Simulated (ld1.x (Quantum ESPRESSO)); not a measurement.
## What one change does to a pseudopotential (Po (Z = 84), TM)

polonium, norm-conserving Troullier–Martins (Kleinman–Bylander form), made with ld1.x (Quantum ESPRESSO) 7.5 (Wu–Cohen, fully relativistic). Core [Xe] 4f14 5d10, reference 6s2 6p1 (charge +3). Waves: 6p (bound): rc 2.25 bohr; 6d channel at -0.1 Ry: rc 2.15 bohr; 6s (bound): rc 1.55 bohr. Local part: the s channel. Core correction: Bessel-smoothed model core inside 1.50 bohr.

Open shells are filled in proportion to 2j + 1 (rel_dist='average').

All-electron outer shells of the reference configuration (Wu–Cohen, scalar-relativistic, ld1.x):

```json
{"shell": "6s", "level (eV)": "-43.79", "outermost node (bohr)": "0.95", "outermost maximum (bohr)": "1.74"}
{"shell": "6p", "level (eV)": "-30.06", "outermost node (bohr)": "1.10", "outermost maximum (bohr)": "2.10"}
```

Change: all radii but the core radius scaled by about 1.41 (s 2.18, p 3.16, d 3.02 bohr).

Cutoffs: the cutoffs (Ry, on a coarse ladder) from which the occupation-weighted sum of valence levels, in a spherical-Bessel basis at the reference potential, stays within 10 and 1 mRy of its value at 400 Ry; they do not see the model core or the augmentation charge, which bear on the density cutoff. Errors are all-electron minus pseudo energies relative to the spin-unpolarised reference configuration.

Q: Predict the effect on cutoff, ghosts and configuration errors.

A: The potential gets softer (50 Ry and 100 Ry → 30 Ry and 50 Ry); of the 7 tests that both files solve, the error grows in 6 and shrinks in 1 by more than 15 % and 0.3 meV (median size 79.0 → 111.4 meV); neither file shows a bound ghost. A larger radius leaves more room for a smooth pseudo-wave, so fewer plane waves are needed.

```tsv
quantity	base	changed
cutoff, loose	50 Ry	30 Ry
cutoff, tight	100 Ry	50 Ry
loose cutoff by channel (10 mRy a level)	p 15 Ry, s 35 Ry	p 8 Ry, s 21 Ry
bound ghosts	none	none
error for 6s2 6p4, meV [ΔE -52.53 eV]	-114	-159
error for 6s2 6p3, meV [ΔE -43.10 eV]	-76	-111
error for 6s2 6p2, meV [ΔE -25.83 eV]	-28	-42
error for 6s2 6p3.5, meV [ΔE -48.74 eV]	-98	-139
error for 6s2 6p4.3, meV [ΔE -53.98 eV]	-121	-166
error for 6s0 6p6, meV [ΔE -29.82 eV]	-79	-58
error for 6s2 6p0, meV [ΔE 34.93 eV]	-54	-89
```

Run times: two timed runs behind this needed 2.1 s of wall time each, on one thread (processor not recorded).
